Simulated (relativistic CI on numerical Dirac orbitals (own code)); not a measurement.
One change at a time: Lr⁸⁹⁺

Base calculation: Dirac-Coulomb-Breit CI, separate exchange-only KLI orbitals for each configuration, QED by a radiative potential, unscaled Slater integrals.

Configuration list (outside the closed core [Ne]): 3s2 3p2, 3s2 3p 3d, 3s 3p3, 3s2 3d2, 3p4, 3s 3p2 3d, 3p2 3d2, 3s 3p 3d2, 3p3 3d, 3s2 3d 4s, 3s2 3d 4p, 3s2 3p 4s, 3s 3p 3d 4s, 3s2 3p 4p, 3p3 4s, 3s 3p 3d 4p. Levels of other configurations are missing.

Variants: (1) valence Slater integrals scaled by 0.9. Shifts of the energy above 3s2 3p2 3P_0, in eV, for the lowest level and the first level of each name with at least 55 % of one term (blank where a level changes its place among those of its configuration and J or its character, or is not in the variant):

| Level | Base | Δ(1) |
| --- | --- | --- |
| 3s2 3p2 3P_0 | 0.00 | 0.00 |
| 3s2 3p2 3P_1 | 1867.44 | +1.91 |
| 3s2 3p2 1D_2 | 1879.97 | +0.55 |
| 3s2 3p 3d 3F°_2 | 2201.07 | +3.50 |
| 3s2 3p2 3P_2 | 3761.55 | +2.04 |
| 3s2 3p2 1S_0 | 3792.68 | -0.72 |
| 3s 3p3 3D°_3 | 4044.07 | +4.06 |
| 3s 3p3 3P°_0 | 4054.33 | +4.28 |
| 3s2 3p 3d 3P°_0 | 4148.90 | -2.98 |
| 3s 3p2 3d 5D_0 | 4337.25 | +8.20 |
| 3s2 3p 3d 3F°_4 | 4463.24 | +3.53 |
| 3s2 3p 3d 3D°_3 | 4508.89 | -1.22 |
| 3s2 3p 3d 1P°_1 | 4526.88 | -2.70 |
| 3s 3p2 3d 3G_5 | 4743.50 | +3.94 |

At this charge energies of transitions that change n are usually good to better than 1 %, and those within a shell (Δn = 0) to a few per cent.

Ionisation energy from the two ground configurations alone: base 15346.1 eV. The NIST ASD value (theoretical) is 15300 eV.

LS names give the leading component of a level, which can be under half, so a name can repeat, a term be missing and a line seem to break the LS rules.

Two timed runs behind this needed 1.2 s of wall time each, on one thread (processor not recorded).
